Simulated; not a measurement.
The gradient vanishes at this geometry of [MnH4]− (point group D4h).

```xyz
5

Mn     0.0001    -0.0023    -0.0026
H      0.4727     0.8305     1.3498
H      1.4477    -0.8119    -0.0033
H     -1.4414     0.8162     0.0131
H     -0.4790    -0.8324    -1.3570
```
Charge -1, spin multiplicity 1.

**Question.** A frequency calculation with CAM-B3LYP/def2-TZVPD, unrestricted follows. What does it show?

**Answer.** Minimum. Harmonic wavenumbers (cm⁻¹): 142, 143, 301, 429, 765, 1515, 1515, 1674, 1724. At this level the state lies 47.1 kcal/mol above the end found at multiplicity 5. With <S²> = 2.00, this M_S = 0 solution mixes singlet and higher spin states and is not a pure singlet.
